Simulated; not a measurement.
`CSBO[SiH3]` + `OCF` → `FCO[SiH3]` + `CSBO`  (ligand exchange at the Si–O bond)

Isolated molecules relaxed with PBE0-D4/def2-TZVP; ΔE leaves out vibrations. CCSD(T)/CBS is the MP2 limit (def2-TZVPP, def2-QZVPP) plus CCSD(T) − MP2 in def2-TZVPP, frozen cores. Functionals use def2-TZVPP. B3LYP here is the variant with VWN-RPA as its local correlation; programs differ in this. HSE06 is defined as in plane-wave codes. One conformer a species, not always the lowest.

```tsv
level	ΔE (kcal/mol)	difference from CCSD(T)/CBS
LDA (SPW92)	1.1	-0.9
B3LYP-D4	2.0	0.0
ωB97M-V	1.3	-0.7
B2PLYP	1.4	-0.6
PBE-QIDH	1.6	-0.4
revPBE	1.1	-0.9
r2SCAN0	1.6	-0.4
HSE06	1.3	-0.7
LC-ωPBE	1.0	-1.0
RPA@PBE/def2-TZVPP	1.4	-0.6
HF/def2-SVP	1.2	-0.8
MP2/def2-SVP	0.5	-1.5
CCSD/def2-SVP	0.5	-1.5
CCSD(T)/def2-SVP	0.6	-1.4
HF/def2-QZVPP	1.8	-0.2
MP2/def2-QZVPP	1.9	-0.1
CCSD(T)/CBS	2.0	0
```

Q: What do rigid-rotor, harmonic-oscillator terms from PBE0-D4/def2-TZVP frequencies (298.15 K, 1 bar) make of the CCSD(T)/CBS value? (Best estimate.)

A: The calculation gave: ΔZPE = 0.0 kcal/mol, ΔH = +1.8 kcal/mol, ΔS = -5 J/(mol·K), ΔG = +2.2 kcal/mol. Modes under 50 cm⁻¹ make the entropy rough.

Largest T1 diagnostic among the species: 0.013.

The D4 term adds +0.8 kcal/mol with B3LYP and +0.5 kcal/mol with PBE0; it sums over pairs of atoms, weighted by their polarisabilities, and B3LYP, whose exchange is more repulsive, gets the larger term. At CCSD(T), def2-SVP lies −1.4 kcal/mol from the extrapolated value and def2-TZVPP −0.3 kcal/mol.

CCSD(T)/CBS has its own doubt, a few kJ/mol and more with outer-core shells, so smaller differences from it don't rank the levels.

Wall-clock times of runs on species here (6 to 12 atoms): PBE0-D4/def2-TZVPP single point (4 runs), 0.9 to 3.4 s each; B3LYP-D4/def2-TZVPP single point (4 runs), 1.1 to 5.5 s each; MP2/def2-QZVPP single point (4 runs), 4.3 to 25 s each; PBE0-D4/def2-TZVP vibrational analysis (4 runs), 24 s to 2.8 min each. They ran on 2 to 4 threads of Arm Neoverse V1 or Arm Neoverse V2 (where recorded). Some hosts were shared with other jobs. The program was a development build.
